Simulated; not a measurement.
Program: an electronic-structure code. Geometries: PBE0-D4/def2-TZVP. ΔE: electronic, gas phase. CBS: MP2 limit from def2 TZ/QZ plus the TZ coupled-cluster correction, frozen cores. Functionals use def2-TZVPP. For Ge outer-core shells are correlated without core-valence functions, which leaves a few kJ/mol of doubt a bond. Scalar relativity is left out up to krypton. One conformer a species, not always the lowest.

Consider the cleavage of the Si–Al bond: `C=[N][Al]([SiH3])[SiH3]` + `C[NH][GeH3]` → `C[N]([SiH3])[GeH3]` + `C=[N][AlH][SiH3]`.

Task: Is it downhill or uphill in electronic energy at CCSD(T)/CBS, and by how much? (Best estimate.)

Result: the program gave: Downhill: ΔE = -43.9 kJ/mol.

Task: What do these levels give: r2SCAN-D4, ωB97X-V, MP2/def2-SVP, CCSD(T)/def2-TZVPP, HF/def2-QZVPP, SCS-MP2/def2-QZVPP? (Best estimate.)

Result: Computed: r2SCAN-D4 -34.6, ωB97X-V -42.3, MP2/def2-SVP -49.8, CCSD(T)/def2-TZVPP -43.3, HF/def2-QZVPP -54.7, SCS-MP2/def2-QZVPP -55.0 kJ/mol.

Task: What do rigid-rotor, harmonic-oscillator terms from PBE0-D4/def2-TZVP frequencies (298.15 K, 1 bar) make of the CCSD(T)/CBS value? (Estimate.)

Result: The calculation gave: ΔZPE = -7.2 kJ/mol, ΔH = -52.6 kJ/mol, ΔS = -13 J/(mol·K), ΔG = -48.8 kJ/mol. Modes under 50 cm⁻¹ make the entropy rough.

Largest T1 diagnostic among the species: 0.016.

From PBE to PBE0 (25 % exact exchange), in def2-TZVPP and without D4, ΔE moves by −7.3 kJ/mol. Leaving LDA and LC-ωPBE aside and taking each functional with its dispersion term where it has one, the values, not all of them listed here, spread over 28.3 kJ/mol, from BHLYP-D4 to PBE-D4. LDA lies −10.1 kJ/mol from PBE without D4.

Wall-clock times of runs on species here (10 to 13 atoms): PBE-D4/def2-TZVPP single point (4 runs), 2.6 to 18 s each; BHLYP-D4/def2-TZVPP single point (4 runs), 3.2 to 18 s each; MP2/def2-QZVPP single point (4 runs), 20 to 84 s each; PBE0-D4/def2-TZVP vibrational analysis (4 runs), 2.1 to 9.5 min each. They ran on 2 to 4 threads of various AMD EPYC, Arm Neoverse and Intel Xeon processors (where recorded). Some hosts were shared, so the times are rough. The program was a development build.
